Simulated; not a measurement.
Program: an electronic-structure code.

Input:

```yaml
crystal:
  lattice:
    - [6.78532, 0.0, 0.0]
    - [0.0, 6.78532, 0.0]
    - [0.0, 0.0, 6.78532]
  atoms:
    - { symbol: O, position: [0.96387476, 0.50644742, 0.65788869] }
    - { symbol: H, position: [0.93625351, 0.6113978, 0.57139329] }
    - { symbol: H, position: [1.03006981, 0.56116822, 0.78373606] }
    - { symbol: O, position: [0.47164067, 0.46500604, 0.41824457] }
    - { symbol: H, position: [0.5098173, 0.37157872, 0.52665827] }
    - { symbol: H, position: [0.34063958, 0.42779157, 0.36564147] }
    - { symbol: O, position: [0.21090953, 1.02932835, 0.52302396] }
    - { symbol: H, position: [0.11888219, 0.93361696, 0.56862132] }
    - { symbol: H, position: [0.18910724, 1.06463651, 0.38587783] }
    - { symbol: O, position: [0.45007899, 0.81882767, 0.84969942] }
    - { symbol: H, position: [0.58657194, 0.789671, 0.88926365] }
    - { symbol: H, position: [0.46692756, 0.87710006, 0.72101996] }
    - { symbol: O, position: [0.69679862, 0.22221577, 0.67022172] }
    - { symbol: H, position: [0.78188923, 0.33141567, 0.71224199] }
    - { symbol: H, position: [0.65806769, 0.12798339, 0.77159266] }
    - { symbol: O, position: [0.04539778, 0.15284163, 0.91114573] }
    - { symbol: H, position: [0.1789217, 0.13192675, 0.87366065] }
    - { symbol: H, position: [0.07143186, 0.18739418, 1.06075481] }
    - { symbol: O, position: [0.69705738, 0.86144227, 0.45908118] }
    - { symbol: H, position: [0.59634065, 0.76470883, 0.4378688] }
    - { symbol: H, position: [0.69176493, 1.00098931, 0.41859021] }
    - { symbol: O, position: [0.05238142, 0.61660437, 0.04563037] }
    - { symbol: H, position: [0.1369111, 0.73107734, 0.09043327] }
    - { symbol: H, position: [0.04513151, 0.51663033, 0.15687231] }
    - { symbol: Li, position: [0.09365935, 0.27704304, 0.55636481] }
    - { symbol: O, position: [1.05092496, 0.28873344, 0.26811709] }
    - { symbol: H, position: [0.90486363, 0.29417491, 0.28882319] }
basis:
  ecutwfc: 420.0
kpoints:
  mp_grid: { grid: [1, 1, 1] }
hamiltonian:
  xc: pbe
scf:
  occupations: { method: fermi_dirac, width: 0.02 }
  lower_state_search: "off"
  max_iter: 5
md:
  timestep: 0.75
  n_steps: 25
  ensemble: nvt_nose_hoover
  temperature: 500.0
  initial_velocities: zero
  seed: 811690
  nose_hoover: { tau: 100.0, chain_length: 1 }
```

Command:

```bash
$ dft run input.yaml --threads 1 --pin off --max-ram 3072MiB --backend cpu --events-out ev --progress --plain --runs-dir out
```

What happens when this is run?

The calculation stopped without meeting its thresholds.

```
[...]
Error: did not converge after 5 iterations: dr2 = 4.63e-5 (threshold 2.70e-8), under the density mixer `msr1`, which `scf.mixing.algorithm: auto` chose by the deck's other keys (type `scf.mixing.algorithm: msr1` to keep it); raise `scf.max_iter`, which need not help a stalled SCF, or adjust the mixing (`scf.mixing`) or, under a smearing, its width (`scf.occupations.width`, in either direction: another width is another result); this run sums exchange and correlation on more points than the dense …
```

Run time: the PBE dynamics run behind this (27 atoms in its input) lasted 1.4 s of wall time on one thread of Intel Xeon Platinum 8375C (Ice Lake), with a peak memory of 0.4 GiB. The host was shared with other jobs. The program was a development build.
